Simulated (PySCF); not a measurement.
Compound: C6H6O2Si.
SMILES with atom numbers: `[O:1]=[C:2]1[CH:3]=[CH:4][C:5]([SiH3:6])=[CH:7][C:8]1=[O:9]` (hydrogens: H10 on C3; H11 on C4; H12, H13, H14 on Si6; H15 on C7)

Method: PySCF 2.14.0, PBE0/def2-SV(P) geometry optimisation, gas phase; density fitting, grid level 1; the optimiser is geomeTRIC in internal coordinates, started from a GFN2-xTB structure.

The end geometry, which sets the zero of energy:
```
atom  x, y, z in Å
O1     -3.4868   -0.1449    0.0530
C2     -2.2795   -0.1102    0.0292
C3     -1.4479   -1.2429   -0.4060
C4     -0.1017   -1.1495   -0.4109
C5      0.6255    0.0600    0.0041
Si6     2.5125    0.0645   -0.0536
C7     -0.0596    1.1540    0.4201
C8     -1.5344    1.1742    0.4730
O9     -2.1614    2.1376    0.8441
H10    -1.9730   -2.1504   -0.7189
H11     0.4885   -2.0132   -0.7400
H12     3.0139    1.3923    0.4122
H13     2.9689   -0.2016   -1.4553
H14     3.0406   -1.0286    0.8241
H15     0.4365    2.0772    0.7388
```

**Question.** These geometries come from the run, each turned onto the end geometry. Order them by energy, lowest first.
A.
```
atom  x, y, z in Å
O1     -3.4898   -0.1156   -0.0043
C2     -2.2819   -0.1010    0.0091
C3     -1.4500   -1.2437   -0.4025
C4     -0.1027   -1.1612   -0.3955
C5      0.6270    0.0537    0.0008
Si6     2.5140    0.0671   -0.0617
C7     -0.0565    1.1511    0.4116
C8     -1.5302    1.1669    0.4841
O9     -2.1492    2.1162    0.9029
H10    -1.9761   -2.1527   -0.7080
H11     0.4854   -2.0324   -0.7039
H12     2.9912    1.3999    0.4115
H13     2.9742   -0.1846   -1.4632
H14     3.0447   -1.0224    0.8161
H15     0.4421    2.0773    0.7168
```
B.
```
atom  x, y, z in Å
O1     -3.4746   -0.1897    0.1085
C2     -2.2674   -0.1163    0.0484
C3     -1.4175   -1.2215   -0.3971
C4     -0.0799   -1.1240   -0.4104
C5      0.6273    0.0698    0.0039
Si6     2.5240    0.0522   -0.0520
C7     -0.0764    1.1445    0.4118
C8     -1.5378    1.1792    0.4535
O9     -2.1663    2.1631    0.7791
H10    -1.9297   -2.1226   -0.7043
H11     0.5209   -1.9619   -0.7381
H12     3.0152    1.3321    0.4478
H13     2.9197   -0.1734   -1.4433
H14     2.9652   -1.0664    0.7836
H15     0.4194    2.0537    0.7226
```
C.
```
atom  x, y, z in Å
O1     -3.4841   -0.0889   -0.0993
C2     -2.2794   -0.0947   -0.0094
C3     -1.4464   -1.2508   -0.3752
C4     -0.0996   -1.1613   -0.3800
C5      0.6255    0.0606    0.0025
Si6     2.5114    0.0709   -0.0663
C7     -0.0633    1.1580    0.4030
C8     -1.5359    1.1644    0.5001
O9     -2.1581    2.0918    0.9603
H10    -1.9714   -2.1630   -0.6741
H11     0.4907   -2.0328   -0.6878
H12     3.0178    1.3942    0.4063
H13     2.9570   -0.1850   -1.4736
H14     3.0461   -1.0303    0.7970
H15     0.4320    2.0855    0.7102
```

**Answer.** A (0.002 eV), C (0.007 eV), B (0.083 eV).

In the order of the answer:

```tsv
step	E above end (eV)	largest force (eV/Å)	rms force component (eV/Å)	rms distance from end (Å)	rms bond change (Å)	bond most changed (Å)
4	0.002	0.10	0.029	0.029	0.001	Si6–H13 -0.002
2	0.007	0.09	0.024	0.061	0.000	C2–C8 -0.001
0	0.083	1.01	0.305	0.051	0.019	Si6–H12 -0.035
```

The cost below is that of the whole optimisation. Time: 57 s wall; peak memory 0.61 GiB. Hardware: Arm Neoverse V2, one thread, no GPU (shared host).
